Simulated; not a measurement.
Reactions of AlFH$_{5}$NSi (`F[SiH2][NH][AlH2]`).

Gas-phase electronic energies from the program, PBE0-D4/def2-TZVP geometries. CBS: MP2 limit from def2 TZ/QZ plus the TZ coupled-cluster correction, frozen cores. This one scheme is used for every species. Each species was taken in one conformer, which may not be the lowest.

(1) Order these by ΔE at CCSD(T)/CBS, lowest first. (Estimate.)
A. `F[SiH2][NH][AlH2]` + `C=N` → `C=N[SiH2]F` + `[NH2][AlH2]`
B. `F[SiH2][NH][AlH2]` + `CN[SiH](O)O` → `CN([SiH2]F)[SiH](O)O` + `[NH2][AlH2]`
C. `F[SiH2][NH][AlH2]` + `[SiH3]S` → `[AlH2][S][SiH3]` + `N[SiH2]F`
D. `F[SiH2][NH][AlH2]` + `O[SiH2][AlH2]` → `[AlH2][O][SiH2][AlH2]` + `N[SiH2]F`
E. `F[SiH2][NH][AlH2]` + `CBC` → `CB(C)[SiH2]F` + `[NH2][AlH2]`
F. `F[SiH2][NH][AlH2]` + `NCF` → `FC[NH][AlH2]` + `N[SiH2]F`
G. `F[SiH2][NH][AlH2]` + H₂O → `O[SiH2][NH][AlH2]` + H–F

Largest T1 diagnostic: 0.013, for `C=N[SiH2]F`.

Answers

(1) D (-0.57 eV), C (-0.23 eV), B (+0.04 eV), F (+0.14 eV), A (+0.28 eV), G (+0.51 eV), E (+1.03 eV).

Wall times of runs on species here: PBE0-D4/def2-TZVP vibrational analysis (16 runs), 0.8 s to 2.8 min each. They ran on 2 to 4 threads of various AMD EPYC, Arm Neoverse and Intel Xeon processors (where recorded). Some shared hosts; development build.
